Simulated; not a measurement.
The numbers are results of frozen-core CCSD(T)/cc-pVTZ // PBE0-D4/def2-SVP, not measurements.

Input:
```yaml
crystal:
  periodic: [false, false, false]
  atoms:
    - { symbol: B, position_ang: [-1.335973, -0.106911, -0.110786] }
    - { symbol: C, position_ang: [0.063839, 0.005225, 0.005334] }
    - { symbol: N, position_ang: [1.332597, 0.106663, 0.1105] }
    - { symbol: H, position_ang: [-1.969114, -0.501005, 0.842194] }
    - { symbol: H, position_ang: [-1.858838, 0.194603, -1.159612] }
    - { symbol: H, position_ang: [1.796141, 0.960218, 0.43265] }
    - { symbol: H, position_ang: [1.971348, -0.658796, -0.12028] }
basis:
  gaussian: { orbitals: cc-pVTZ }
correlation:
  method: ccsd_t
```

Output:

```
Functional definition: HF
831 factors; integrals over basis functions are off by at most 1.1e-3 eV
mean field evaluation 1: about -3244.3269 eV, gradient 2.5e1 eV
mean field evaluation 2: about -3244.3301 eV, gradient 2.5e1 eV
mean field evaluation 4: about -3246.3997 eV, gradient 2.8e0 eV
mean field evaluation 8: about -3246.4458 eV, gradient 7.5e-2 eV
mean field evaluation 16: about -3246.4374 eV, gradient 8.3e-1 eV
mean field -3246.44582265 eV, -119.3046834622 hartree, gradient 2.0e-6 eV, S^2 0.000000; 0 other end points of the search recorded, 0 dependent functions left out
3 core orbitals not correlated
reference -3246.44582265 eV, -119.3046834622 hartree; 8, 8 occupied and 135, 135 virtual orbitals, 831 factors
second order -12.60161260 eV of doubles, -0.00000000 eV of singles
cycle   1  -12.97797783 eV  change   -3.8e-1 eV  update   8.7e-2
cycle   2  -13.34769702 eV  change   -3.7e-1 eV  update   2.8e-2
cycle   3  -13.43310131 eV  change   -8.5e-2 eV  update   1.7e-2
cycle   4  -13.42166554 eV  change    1.1e-2 eV  update   5.9e-3
cycle   5  -13.42184575 eV  change   -1.8e-4 eV  update   2.3e-3
cycle   6  -13.42164807 eV  change    2.0e-4 eV  update   6.5e-4
cycle   7  -13.42130006 eV  change    3.5e-4 eV  update   2.3e-4
cycle   8  -13.42137450 eV  change   -7.4e-5 eV  update   9.5e-5
cycle   9  -13.42138028 eV  change   -5.8e-6 eV  update   3.7e-5
cycle  10  -13.42136004 eV  change    2.0e-5 eV  update   1.2e-5
cycle  11  -13.42137334 eV  change   -1.3e-5 eV  update   4.4e-6
perturbative correction -0.58604785 eV, -0.0215368613 hartree
Total energy: -3260.45324383 eV, -119.8194466963 hartree
```

Cost: around 13 core-seconds (rough).
